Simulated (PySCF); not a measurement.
Point-charge models of `O([SiH3])[SiH2][Si@H](S[SiH2][SiH3])C` against its computed dipole.

Coordinates (GFN2-xTB, Å) and charges (e) from the PBE0/pcSseg-1 density (PySCF):

| atom | x | y | z | Mulliken | IAO | Hirshfeld | ESP-fitted |
| --- | --- | --- | --- | --- | --- | --- | --- |
| C1 | -0.339 | -1.453 | 1.131 | -0.6120 | -0.7017 | -0.2097 | -0.3989 |
| Si2 | -0.303 | 0.200 | 0.179 | +0.3375 | +0.5412 | +0.2598 | +0.3082 |
| Si3 | -2.030 | 0.482 | -1.311 | +0.6976 | +0.7552 | +0.3255 | +0.4708 |
| O4 | -3.322 | 0.450 | -0.324 | -0.7408 | -0.8984 | -0.3065 | -0.4110 |
| Si5 | -4.891 | 0.529 | 0.062 | +0.7422 | +0.8919 | +0.3962 | +0.5991 |
| S6 | 1.505 | 0.283 | -1.019 | -0.5581 | -0.4683 | -0.2119 | -0.4447 |
| Si7 | 3.122 | -0.210 | 0.319 | +0.2714 | +0.3921 | +0.2263 | +0.3001 |
| Si8 | 5.089 | 0.457 | -0.682 | +0.2114 | +0.3059 | +0.2242 | +0.2220 |
| H9 | 0.505 | -1.550 | 1.810 | +0.1599 | +0.1589 | +0.0437 | +0.1171 |
| H10 | -0.309 | -2.299 | 0.447 | +0.1487 | +0.1590 | +0.0419 | +0.1055 |
| H11 | -1.251 | -1.534 | 1.715 | +0.1459 | +0.1606 | +0.0446 | +0.1109 |
| H12 | -0.093 | 1.253 | 1.192 | -0.0110 | -0.1071 | -0.0785 | -0.0798 |
| H13 | -2.079 | 1.753 | -2.042 | -0.0982 | -0.1319 | -0.0792 | -0.1037 |
| H14 | -2.234 | -0.590 | -2.294 | -0.1000 | -0.1304 | -0.0786 | -0.0995 |
| H15 | -5.177 | 1.927 | 0.370 | -0.1222 | -0.1473 | -0.0799 | -0.1295 |
| H16 | -5.010 | -0.345 | 1.226 | -0.1266 | -0.1439 | -0.0805 | -0.1288 |
| H17 | -5.684 | 0.056 | -1.070 | -0.1237 | -0.1517 | -0.0798 | -0.1244 |
| H18 | 2.998 | -1.647 | 0.576 | -0.0334 | -0.1068 | -0.0767 | -0.0686 |
| H19 | 2.789 | 0.445 | 1.588 | -0.0366 | -0.1042 | -0.0744 | -0.0595 |
| H20 | 5.323 | -0.177 | -1.980 | -0.0456 | -0.0870 | -0.0656 | -0.0439 |
| H21 | 6.211 | 0.084 | 0.186 | -0.0603 | -0.0987 | -0.0742 | -0.0834 |
| H22 | 5.170 | 1.906 | -0.883 | -0.0461 | -0.0873 | -0.0660 | -0.0580 |

**Question.** Compute μ = Σ q r for each scheme (1 e·Å = 4.803 D) and compare with the dipole of the full density.

**Answer.** The full density gives (-0.72, -0.63, 1.26) D, 1.58 D in size; dipole vectors point from the negative to the positive end.

| scheme | μx | μy | μz | size (D) | share of the full size (%) | angle to the full dipole (°) |
| --- | --- | --- | --- | --- | --- | --- |
| Mulliken | -0.98 | 0.24 | 1.19 | 1.56 | 99 | 33 |
| IAO | -0.71 | 0.32 | 0.31 | 0.84 | 53 | 58 |
| Hirshfeld | -0.37 | 0.00 | 0.16 | 0.40 | 26 | 42 |
| ESP-fitted | -0.72 | -0.67 | 1.27 | 1.61 | 102 | 1 |

**Question.** Which set comes closest?

**Answer.** Length of the difference vector: ESP-fitted 0.04 D, Mulliken 0.91 D, Hirshfeld 1.31 D, IAO 1.34 D. Closest: ESP-fitted. ESP charges are fitted to the potential around the molecule, whose slowest-falling term is the dipole's. 

**Question.** What is left for the Hirshfeld atoms' own dipoles?

**Answer.** The shares of the density sum to the whole, so what Σ q r misses lies in dipoles about the nuclei. The atomic dipoles sum to (-0.72, -0.63, 1.26) − (-0.37, 0.00, 0.16) = (-0.35, -0.63, 1.10) D, 1.31 D in size.

**Question.** With the origin at the mean of the coordinates, (0.000, 0.001, -0.036) Å, which are the largest single terms, by size, of the IAO dipole along the direction of the full one?

**Answer.** Si5 +8.99, C1 -5.60, O4 -4.78, Si8 -4.43, S6 +3.56 D; all 22 atoms together +0.44 D. The single terms depend on the origin, their sum doesn't.

**Question.** Give the size of the full dipole in other units.

**Answer.** 1.58 D = 0.622 au = 0.329 e·Å = 5.27 × 10⁻³⁰ C·m.

One conformer (not necessarily the lowest) at the GFN2-xTB geometry, without solvent, vibrations or thermal averaging.

These values come from a run that also computed NMR shieldings. On Arm Neoverse V2, one thread, no GPU, on a shared host, this took 48 s of wall time and 1.1 GiB of memory at its peak.

The values belong to the conformer `[CH3:1][Si@H:2]([SiH2:3][O:4][SiH3:5])[S:6][SiH2:7][SiH3:8]`: C1–Si2–Si3–O4 62°, Si2–Si3–O4–Si5 178°, C1–Si2–S6–Si7 -50°, Si2–S6–Si7–Si8 -163°.
